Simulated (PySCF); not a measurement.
Cartesian coordinates in Å; atom numbers follow the order of the lines, from 1:
```xyz
13

C    -0.5294    0.7715    0.9795
C    -0.7207   -0.0083   -0.0728
C    -2.0601   -0.5172   -0.4986
S     0.5768   -0.5706   -1.1489
Si    2.4294   -0.0464   -0.1990
H    -1.3623    1.0765    1.5906
H     0.4385    1.1345    1.2774
H    -2.0964   -1.6002   -0.3860
H    -2.2277   -0.2902   -1.5498
H    -2.8498   -0.0684    0.0984
H     2.5615    1.4055   -0.1525
H     3.3976   -0.6568   -1.0926
H     2.4382   -0.6295    1.1366
```

Geometry: GFN2-xTB; GIAO absolute shieldings from PySCF, gas phase, non-relativistic, averaged over equivalent atoms.

At X3LYP/pcSseg-1 (139 basis functions, 12 s wall time on 1 thread of an Intel Xeon Platinum 8488C, shared host):
```tsv
atoms	σ (ppm)
C2	26.3
C1	69.2
C3	152.7
S4	564.8
Si5	402.3
H6	26.53
H7	27.19
H11/H12/H13	27.36
H8/H9/H10	29.67
```

Task: Estimate the result of repeating the calculation with PBE0/def2-TZVP.

Result: 
```
      atoms  σ at PBE0/def2-TZVP  change
         C2                 35.1    +8.8
         C1                 76.2    +7.0
         C3                160.2    +7.5
         S4                562.8    -2.0
        Si5                397.0    -5.3
         H6                26.66   +0.13
         H7                27.08   -0.11
H11/H12/H13                27.11   -0.25
  H8/H9/H10                29.77   +0.10
```

The largest change is at C2 (fully substituted alkene carbon). Cost: 215 basis functions, 25 s wall time on 1 thread of an Intel Xeon Platinum 8488C, shared host. The order of the carbon signals is the same at both levels.
